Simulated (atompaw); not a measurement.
## How hard is this Mg PAW (atompaw) potential?

* Element: Mg (Z = 12)
* Generator: atompaw 4.2.0.5
* Type: PAW
* Functional: PBE
* Relativity: scalar-relativistic
* Frozen core: [Ne]
* Valence charge: 2
* Reference configuration: 3s2 3p0
* Partial waves: 3s (bound): rc 2.55 bohr; 3s channel at 2.35 Ry: rc 2.55 bohr; 3p (bound, empty): rc 0.95 bohr; 3p channel at 0.55 Ry: rc 0.95 bohr; 3d channel at 0.5 Ry: rc 2.35 bohr; 3d channel at 1.45 Ry: rc 2.35 bohr
* Local potential: bessel scheme, radius 2.25 bohr
* Core correction: smooth core density matched at 2.45 bohr
* Augmentation charge: sinc compensation charge, radius 2.35 bohr; PAW radius 2.55 bohr; waves and projectors: custom rrkj gramschmidtortho

The pseudo-atom Hamiltonian at the reference potential is diagonalised in spherical Bessel functions j_l(qr) that vanish at 20 bohr, with q² up to the cutoff. All-electron valence levels (Ry): 3s -0.3458, 3p -0.0977.

Task: How do the lowest levels (Ry) of each channel move with the cutoff, and are there ghosts?

Result:

```csv
cutoff (Ry),s #1,p #1,p #2,p #3,d #1,d #2,f #1,f #2,Σ f·Δε (mRy)
8,-0.3458,-0.5423,-0.0042,0.0859,0.0530,0.1349,0.1079,0.2295,0.1
10,-0.3458,-0.7873,-0.0201,0.0737,0.0530,0.1348,0.1079,0.2295,0.0
400,-0.3459,-3.1505,-0.0977,0.0448,0.0530,0.1348,0.1079,0.2295,0.0
```

Result: ghost state, extra bound levels that the all-electron valence spectrum of the same l lacks: p at -42.9 eV (a true bound ghost makes a file unfit for plane-wave use); 10 mRy is reached at 6 Ry and 1 mRy at 6 Ry.

The cutoffs count occupied waves only; the empty 3p level needs 40 Ry at the loose tolerance.

The atompaw run behind this took 3.4 s (wall time) on one thread (processor not recorded).
